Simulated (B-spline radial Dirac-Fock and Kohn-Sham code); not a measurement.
**How the binding energies of Np¹⁷⁺ add up**

System: the Np¹⁷⁺ ion, configuration [Xe] 4f14 5d8; nuclear rms radius 5.7436 fm (A = 237).

Input of the calculation (task.json; shells as n, l, electrons):

```json
{"items": [{
  "Z": 93,
  "q": 17,
  "cfg": [[1, 0, 2], [2, 0, 2], [2, 1, 6], [3, 0, 2], [3, 1, 6], [3, 2, 10], [4, 0, 2], [4, 1, 6], [4, 2, 10], [4, 3, 14], [5, 0, 2], [5, 1, 6], [5, 2, 8]],
  "A": 237,
  "rrms": 5.7436,
  "do": ["binding"]
}]}
```

Run with: `python xray_run.py task.json out`

The computed values come from a B-spline atomic structure program: Dirac-Fock energy differences between relaxed states, corrected for Breit and QED terms. The model has no electron correlation. Energies are counted from the vacuum level. Not every subshell is listed.

All terms are in eV, carry their sign (relaxation lowers the binding energy) and add up to the binding energy; ⟨r⟩ is the mean radius of the orbital in the initial state.

```tsv
subshell	−ε (Koopmans)	relaxation	Breit	QED	binding energy	⟨r⟩ (bohr)
K	119871.4	-96.98	-498.35	-266.12	119010.0	0.013
L1	22938.4	-54.82	-62.22	-44.33	22777.0	0.056
L2	22112.4	-60.69	-102.94	-3.69	21945.0	0.045
L3	18068.6	-54.43	-54.58	-5.83	17953.8	0.055
M1	6140.3	-27.78	-12.42	-10.45	6089.7	0.145
M2	5765.5	-29.38	-20.91	-1.19	5714.0	0.136
M3	4821.2	-25.99	-10.35	-1.58	4783.3	0.154
N1	1859.0	-9.50	-2.93	-2.80	1843.7	0.314
N2	1688.3	-9.66	-5.01	-0.26	1673.4	0.312
N3	1436.9	-8.03	-2.16	-0.37	1426.3	0.347
N6	758.8	-8.68	-0.11	0.19	750.2	0.342
N7	746.7	-8.43	0.22	0.14	738.6	0.347
O1	664.9	-1.65	-0.74	-0.73	661.7	0.646
O2	593.7	-1.57	-1.21	-0.06	590.9	0.667
O3	529.7	-1.20	-0.49	-0.09	528.0	0.731
O4,5	415.3	-0.96	-0.20	0.04	414.2	0.809
```

For the deepest level, K (1s), the Breit terms make up -0.419 % of the binding energy, QED -0.224 % and orbital relaxation -0.081 %.

Going to the tabulated ground configuration of the next ion removes an electron from O4,5 (5d), computed at 414.2 eV. NIST lists 408 ± 3 eV as the ionisation energy of this species (theoretical), -6.15 eV from the computed value. Where a p, d or f shell is open in either ion the computed value averages over both j values and all terms, while the table refers to the lowest levels; that difference holds spin-orbit splitting (largest in heavy or highly charged ions), term energies where several electrons share open shells, and correlation, and it can reach 10 % or more.
